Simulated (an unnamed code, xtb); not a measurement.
One start, two levels: HfCl3(OSiH3) (intended: bonds 3 Cl–Hf, 1 Hf–O, 3 H–Si, 1 O–Si), bond Si6-H7 stretched by 0.9 A.

```xyz
9

Hf    -0.2692     1.2577     0.7702
Cl    -1.1100     3.3202     0.4486
Cl     1.1599     1.4432     2.4930
Cl    -1.9480    -0.0498     1.4868
O      0.4508     0.3892    -0.7001
Si     0.3538    -1.1595    -1.1852
H      1.3269    -2.5061     0.5119
H      1.1045    -1.2163    -2.4367
H     -1.0689    -1.4788    -1.3883
```
Charge 0, spin multiplicity 3.

With GFN2-xTB as run in xtb the first stationary point (minimum) lies 35.6 kcal/mol below the start; the intended bonds are there; point group Cs.

### Question
What does B3LYP (VWN5)/def2-TZVP with def2 ECPs, unrestricted (unnamed code) give from the same start?

### Answer
A different structure: the first stationary point (no bound minimum reached, the pieces drift apart) lies 38.3 kcal/mol below the start; it ends as separated Cl3H2HfOSi + H (closest contact Cl3···H7 5.5 Å); point group C1.
Bonds (Å): Hf1–Cl2 2.353, Hf1–Cl3 2.353, Hf1–Cl4 2.353, Hf1–O5 1.919, O5–Si6 1.658, Si6–H8 1.487, Si6–H9 1.487; angles (°): Cl2–Hf1–Cl3 110.4, Cl2–Hf1–Cl4 110.4, Cl2–Hf1–O5 108.6, Cl3–Hf1–Cl4 110.4, Cl3–Hf1–O5 108.6, Cl4–Hf1–O5 108.5, Hf1–O5–Si6 176.8, O5–Si6–H8 108.6, O5–Si6–H9 108.6, H8–Si6–H9 111.1; closest contact between the pieces: Cl3···H7 5.51. Spin–orbit coupling is left out, which matters for heavy atoms. The multiplicity was held at 3; other spin states were not compared, and one may lie lower.
GFN2-xTB: This xTB method has no spin polarisation; the multiplicity only sets the occupations.
B3LYP (VWN5): <S²> = 2.00.
B3LYP (VWN5): Which piece holds the spin is not read from the run.
B3LYP (VWN5): Distances between the pieces and their soft modes are only loosely converged. Bonds are judged by distance (1.2 times the sum of covalent radii, 1.32 for bridging hydrogen, 1.5 where pieces are held stiffly; atoms across a flat four-ring of two O, N, S or halogen bridges, and doubly bridged s-block atoms, are not joined).
